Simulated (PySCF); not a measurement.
Ligand exchange on a metal centre used in film growth or etching (MOX3, M = Nb). Isolated molecules, 0 K electronic values unless said otherwise. One relaxed conformer stands for each flexible species; it need not be the lowest.

Calculation: PBE-D3(BJ)/def2-TZVP // TPSS-D3(BJ)/def2-SVP (PySCF 2.14.0). 

```
species                     coordination number  mean distance from the central atom to its bonded neighbours (Å)  HOMO–LUMO gap (eV)  LUMO (eV)
--------------------------  -------------------  ----------------------------------------------------------------  ------------------  ---------
X = F ([Nb(=O)(F)3])                          4                                                             1.829                5.61      -3.30
X = OH ([Nb(=O)(OH)3])                        4                                                             1.867                5.83      -1.76
X = OCH3 ([Nb(=O)(OCH3)3])                    4                                                             1.860                5.25      -1.31
X = H ([Nb(=O)(H)3])                          4                                                             1.758                4.04      -3.74
X = SH                                        4                                                             2.221                3.09      -3.39
```
